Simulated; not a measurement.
Someone proposes this structure and relaxes it. LiO3, start arrangement: zigzag chain, atoms in the order O-Li-O-O.

```xyz
4

O     -0.4286     0.0000    -2.2374
Li     0.4286     0.0000    -0.7458
O     -0.4286     0.0000     0.7458
O      0.4286     0.0000     2.2374
```
Charge 0, spin multiplicity 2.

The numbers are results of B3LYP (VWN5)-D3(BJ)/def2-TZVP, unrestricted as run, not measurements.

After 27 energy evaluations the energy has fallen by 2.98 eV and the atoms rearrange to a network that is a cis-bent chain O–Li–O–O. Against the start: Newly counted as bonds: O3–O4 (1.72 → 1.21 Å). The end point (Cs): minimum.

Final geometry:
Bond lengths (Å): O1–Li2 1.700, Li2–O3 2.051, O3–O4 1.207; angles (°): O1–Li2–O3 151.8, Li2–O3–O4 143.0.

Another start of this set ends 1.17 eV lower at this level (planar, 5 bonds (1 Li with 3 neighbours, 2 O with 2 neighbours, 1 O with 3 neighbours); C2v). <S²> is 1.76 against 0.75 for a pure state, so the energy is that of a mixture of spin states. The multiplicity was held at 2; other spin states were not compared, and one may lie lower. Bonds are judged by distance (1.2 times the sum of covalent radii, 1.32 for bridging hydrogen, 1.5 where pieces are held stiffly; atoms across a flat four-ring of two O, N, S or halogen bridges, and doubly bridged s-block atoms, are not joined).
